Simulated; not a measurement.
C₂H₆As₂N₂Pt⁺, that is trans-Pt(CN)2(AsH3)2 with one electron fewer. Total charge 1; doublet. Geometry r2SCAN-D4/def2-SVP, that of the neutral singlet; atoms count from 1.

| atom | x (Å) | y (Å) | z (Å) |
| --- | --- | --- | --- |
| Pt1 | 0.008 | 0.005 | 0.001 |
| C2 | 1.624 | 1.143 | 0.337 |
| N3 | 2.568 | 1.808 | 0.533 |
| As4 | -1.217 | 1.243 | 1.642 |
| H5 | -2.261 | 0.503 | 2.430 |
| H6 | -2.035 | 2.392 | 1.117 |
| H7 | -0.439 | 1.929 | 2.730 |
| C8 | -1.610 | -1.132 | -0.335 |
| N9 | -2.554 | -1.797 | -0.531 |
| As10 | 1.217 | -1.243 | -1.641 |
| H11 | 0.440 | -1.796 | -2.803 |
| H12 | 1.894 | -2.492 | -1.145 |
| H13 | 2.365 | -0.564 | -2.336 |

In the def2 sets Pt takes a core potential; there is no spin–orbit coupling.

Estimate the Mulliken populations from the PBE0/def2-TZVP orbitals of the program.


```
atom  charge (e)  spin (α − β)  d electrons
 Pt1        0.65          0.51         8.21
  C2       -0.29         -0.06            –
  N3        0.02          0.31            –
 As4       -0.06          0.00            –
  H5        0.17          0.00            –
  H6        0.17          0.00            –
  H7        0.17          0.00            –
  C8       -0.29         -0.06            –
  N9        0.02          0.31            –
As10       -0.06          0.00            –
 H11        0.17          0.00            –
 H12        0.17          0.00            –
 H13        0.17          0.00            –
```
Mulliken values depend strongly on the basis.

Where does the spin sit?

Summed by element: Pt 0.51, C -0.11, N 0.62, As -0.01, H -0.01, of 1 unpaired in all. Largest on single atoms: Pt1 0.51, N3 0.31, N9 0.31.

And the Mayer bond orders between heavy atoms (over 0.3)?

Pt1–C2 0.88 (2.00 Å); Pt1–As4 0.65 (2.39 Å); Pt1–C8 0.88 (2.01 Å); Pt1–As10 0.65 (2.39 Å); C2–N3 2.67 (1.17 Å); C8–N9 2.68 (1.17 Å).
